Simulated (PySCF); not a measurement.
Input for PySCF:
```python
from pyscf import gto, scf, dft, solvent

mol = gto.M(
    atom='''
F    -0.66522572    1.53845882    0.64725981
Si   -0.17996055    0.07605080    0.19722320
F    -0.76899661   -0.75482078    1.43786964
Si    2.10956393   -0.05213909    0.12488385
Cl   -1.29238531   -0.42036547   -1.38858769
H     2.53948051   -1.42892346   -0.13396234
H     2.63967786    0.80764765   -0.93672462
H     2.68494563    0.37998273    1.40101369
''',
    basis='6-31g',
    verbose=3,
)

mf = dft.RKS(mol)
mf.xc = 'pbe0'
mf = mf.PCM()
mf.with_solvent.method = 'IEF-PCM'
mf.with_solvent.eps = 19.264
mf.with_solvent.lebedev_order = 41
mf.kernel()
```

### Question
What does this run give for the Mulliken (on the basis functions themselves) charges in atom order, number of basis functions, total energy, dipole moment, HOMO-LUMO gap?

### Answer

```json
{
  "Mulliken (on the basis functions themselves) charges in atom order": "F1 -0.45, Si2 1.06, F3 -0.45, Si4 0.21, Cl5 -0.25, H6 -0.04, H7 -0.04, H8 -0.04",
  "number_of_basis_functions": "63",
  "total_energy": "-1240.0392 Eh",
  "dipole_moment": "4.40 D",
  "HOMO-LUMO gap": "9.12 eV"
}
```
